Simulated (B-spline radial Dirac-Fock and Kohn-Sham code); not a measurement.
# Magnetic form factor of the 5f shell of U⁺

System: uranium as U⁺ in the configuration [Rn] 5f3 6d1 7s1 (not the ground configuration).

The run's input, task.json:

```json
{"items": [{
  "Z": 92,
  "q": 1,
  "cfg": [[1, 0, 2], [2, 0, 2], [2, 1, 6], [3, 0, 2], [3, 1, 6], [3, 2, 10], [4, 0, 2], [4, 1, 6], [4, 2, 10], [4, 3, 14], [5, 0, 2], [5, 1, 6], [5, 2, 10], [5, 3, 3], [6, 0, 2], [6, 1, 6], [6, 2, 1], [7, 0, 1]],
  "A": 238,
  "rrms": 5.8571,
  "do": ["scatter"],
  "s": [0.0, 0.05, 0.1, 0.15, 0.2, 0.25, 0.3, 0.35, 0.4, 0.45, 0.5, 0.6, 0.7, 0.8, 0.9, 1.0, 1.1, 1.2, 1.4, 1.6, 1.8, 2.0, 2.5, 3.0, 3.5, 4.0, 5.0, 6.0],
  "pz": [0, 0.1, 0.14, 0.19, 0.26, 0.36, 0.49, 0.68, 0.94, 1.3, 1.8, 2.4, 3.4, 4.6, 6.4, 8.8, 12.0, 17.0, 23.0, 31.0, 43.0],
  "hv_scatter": [2000, 5000, 30000, 50000, 100000, 200000, 500000, 1000000]
}]}
```

Command: `python xray_run.py task.json out`

Method: configuration-average Dirac-Fock orbitals. Computed with an atomic code on a B-spline grid. ⟨j_K⟩ is the integral of the 5f radial density with the spherical Bessel function j_K(4πsr), s = sin θ/λ.

```
s (Å⁻¹)     ⟨j0⟩     ⟨j2⟩     ⟨j4⟩    ⟨j6⟩
      0   1.0000   0.0000   0.0000  0.0000
   0.05   0.9545   0.0180   0.0002  0.0000
    0.1   0.8331   0.0634   0.0024  0.0001
   0.15   0.6706   0.1179   0.0094  0.0006
    0.2   0.5018   0.1648   0.0222  0.0025
   0.25   0.3500   0.1954   0.0389  0.0062
    0.3   0.2261   0.2082   0.0567  0.0118
   0.35   0.1324   0.2057   0.0733  0.0190
    0.4   0.0659   0.1921   0.0867  0.0270
   0.45   0.0221   0.1715   0.0963  0.0351
    0.5  -0.0043   0.1474   0.1018  0.0428
    0.6  -0.0227   0.0983   0.1019  0.0550
    0.7  -0.0174   0.0573   0.0916  0.0620
    0.8  -0.0050   0.0280   0.0759  0.0636
    0.9   0.0067   0.0098   0.0587  0.0609
      1   0.0150   0.0002   0.0426  0.0553
    1.1   0.0194  -0.0036   0.0290  0.0480
    1.2   0.0205  -0.0038   0.0183  0.0400
    1.4   0.0171   0.0006   0.0049  0.0250
    1.6   0.0109   0.0055  -0.0004  0.0135
```

Radial moments of the shell: ⟨r²⟩ = 2.545, ⟨r⁴⟩ = 14.20, ⟨r⁶⟩ = 159.9 in powers of bohr.
